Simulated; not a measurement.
One change: `N[SiH](F)Br` becomes `N[SiH](Br)CF`.

PBE0-D4/def2-TZVP geometries, multiplicity 1. Each molecule was computed in one conformer, which needn't be the lowest.

Scalar relativity is left out up to krypton.

```json
{"property": "HOMO energy (ωB97M-V/def2-TZVPP) / eV", "`N[SiH](F)Br`": "-10.56"}
{"property": "LUMO energy (PBE/def2-TZVPP) / eV", "`N[SiH](F)Br`": "-0.31"}
{"property": "HOMO–LUMO gap (PBE/def2-TZVPP) / eV", "`N[SiH](F)Br`": "6.47"}
{"property": "LUMO energy (B3LYP/def2-TZVPP) / eV", "`N[SiH](F)Br`": "0.27"}
{"property": "HOMO–LUMO gap (ωB97M-V/def2-TZVPP) / eV", "`N[SiH](F)Br`": "12.62"}
{"property": "size of the dipole moment (B3LYP/def2-TZVPP) / D", "`N[SiH](F)Br`": "2.51"}
```

(1) What does the change do to each property? (An estimate is asked.)

## Answers

(1) The program gave:
```json
{"property": "HOMO energy (ωB97M-V/def2-TZVPP) / eV", "`N[SiH](Br)CF`": "-10.21", "shift": "0.35"}
{"property": "LUMO energy (PBE/def2-TZVPP) / eV", "`N[SiH](Br)CF`": "-0.81", "shift": "-0.50"}
{"property": "HOMO–LUMO gap (PBE/def2-TZVPP) / eV", "`N[SiH](Br)CF`": "5.72", "shift": "-0.75"}
{"property": "LUMO energy (B3LYP/def2-TZVPP) / eV", "`N[SiH](Br)CF`": "-0.17", "shift": "-0.44"}
{"property": "HOMO–LUMO gap (ωB97M-V/def2-TZVPP) / eV", "`N[SiH](Br)CF`": "11.97", "shift": "-0.65"}
{"property": "size of the dipole moment (B3LYP/def2-TZVPP) / D", "`N[SiH](Br)CF`": "1.92", "shift": "-0.59"}
```

With PBE0 the HOMO rises by 0.31 eV and the LUMO falls by 0.48 eV, so the gap narrows by about 0.79 eV. PBE moves the HOMO by 0.25 eV and ωB97M-V by 0.35 eV. Dipoles are sizes alone; their direction can turn.

B3LYP here is the variant with VWN-RPA as its local correlation; programs differ in this.

Spin–orbit coupling is left out; it splits and shifts lone-pair levels of the heavy atoms by tenths of an eV.

Positive LUMOs are unbound, so they and the gaps depend on the basis.

Wall times of runs on species here (7 to 10 atoms): PBE0-D4/def2-TZVPP single point (2 runs), 3.2 to 3.3 s each on 2 to 4 threads; B97M-V/def2-TZVPP single point, 6.5 s on 2 threads; wB97M-V/def2-TZVPP single point (2 runs), 9.1 to 12 s each on 2 to 4 threads; PBE0-D4/def2-TZVP relaxation (2 runs), 30 to 77 s each on 2 to 4 threads; PBE0-D4/def2-TZVP vibrational analysis, 1.9 min on 2 threads. They ran on AMD EPYC 7R13 or Arm Neoverse V2. The hosts were shared with other jobs. The program was a development build.
